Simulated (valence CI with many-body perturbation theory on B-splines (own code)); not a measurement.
## Lv84+: E2, M1 decay

Calculated by configuration interaction combined with many-body perturbation theory (CI+MBPT): four valence electrons over a frozen Dirac-Fock core [Ar] 3d10, radial functions for each j: 11 s, 11 p, 9 d, 7 f, 5 g, 2 h, 1 i, with the one-electron correlation potential Σ1 (screened to all orders), the two-electron term Σ2, the three-electron term Σ3, Breit, model QED; selected single and double excitations, second order for the rest (own B-spline code, finite nucleus).

The last digits are not significant, and no measured levels were compared; by estimate large intervals hold to a few tenths of a per cent, small ones and those within an open d or f shell to about a per cent. The start configuration was taken from a lighter ion of the sequence.

Lines 1 to 19 of 19 in falling wavelength, among levels below 3232.3 eV, chosen from the decays that carry over 1 % of a level's rate. Wavelengths and rates use the calculated energies. Electric multipoles are in the length gauge, E1 and E2 with the static RPA response of the core. Weak lines are less certain than strong ones. Lines between different terms over intervals too small for the method are left out, as are lines whose strength nearly cancels.

Levels are named by their leading jj configuration (3d3/2^4 stands for four electrons in 3d with j = 3/2), which in mixed levels can hold well under half, so a name can repeat and another be missing. Letters in brackets count levels of one name in rising energy.

```tsv
λ vac (nm)	Upper	Lower	Type	A (s⁻¹)	Branch %
1.087	(4s 4p1/2 4p3/2 4d5/2) J=4 [a]	(4s 4p1/2^2 4d5/2) J=3	M1	6.50e+09	1.8
1.068	(4s 4p1/2 4p3/2 4d5/2) J=5	(4s 4p1/2^2 4d5/2) J=3	E2	2.71e+09	5.0
1.063	(4s^2 4p3/2 4d5/2) J=4	(4s^2 4p1/2 4d5/2) J=3	M1	6.23e+09	26.7
1.063	(4s^2 4p3/2 4d5/2) J=4	(4s^2 4p1/2 4d5/2) J=3	E2	1.19e+09	5.1
1.061	(4s^2 4p3/2 4d5/2) J=4	(4s^2 4p1/2 4d5/2) J=2	E2	2.21e+09	9.5
1.057	(4s 4p1/2 4p3/2 4d3/2) J=4	(4s 4p1/2^2 4d3/2) J=2	E2	3.00e+09	1.2
1.054	(4s^2 4p1/2 4p3/2) J=1	(4s^2 4p1/2^2) J=0	M1	8.19e+09	100.0
1.048	(4s^2 4p1/2 4p3/2) J=2	(4s^2 4p1/2^2) J=0	E2	2.92e+09	100.0
1.048	(4s^2 4p3/2^2) J=2	(4s^2 4p1/2 4p3/2) J=2	M1	6.22e+09	9.1
1.048	(4s^2 4p3/2^2) J=2	(4s^2 4p1/2 4p3/2) J=2	E2	5.27e+09	7.7
1.042	(4s^2 4p3/2^2) J=2	(4s^2 4p1/2 4p3/2) J=1	M1	6.24e+09	9.1
1.042	(4s^2 4p3/2^2) J=2	(4s^2 4p1/2 4p3/2) J=1	E2	2.34e+09	3.4
1.033	(4s^2 4p3/2^2) J=0	(4s^2 4p1/2 4p3/2) J=2	E2	7.75e+09	18.7
1.027	(4s^2 4p3/2^2) J=0	(4s^2 4p1/2 4p3/2) J=1	M1	1.30e+10	31.3
0.7263	(4s 4p1/2 4p3/2 4d3/2) J=4	(4s^2 4p1/2 4p3/2) J=2	E2	1.70e+10	6.7
0.7221	(4s 4p1/2^2 4d3/2) J=2	(4s^2 4p1/2^2) J=0	E2	1.98e+10	8.6
0.6419	(4s 4p1/2 4p3/2 4d5/2) J=1 [a]	(4s^2 4p1/2 4p3/2) J=1	E2	4.34e+10	1.2
0.6387	(4s 4p1/2^2 4d5/2) J=2	(4s^2 4p1/2^2) J=0	E2	5.37e+10	1.9
0.6062	(4s^2 4p1/2 4f5/2) J=2	(4s^2 4p1/2^2) J=0	E2	6.02e+10	3.1
```

Cost: the run behind this took 10 min (wall time) on one thread of AMD EPYC 7571. The host was shared, so the time is rough.
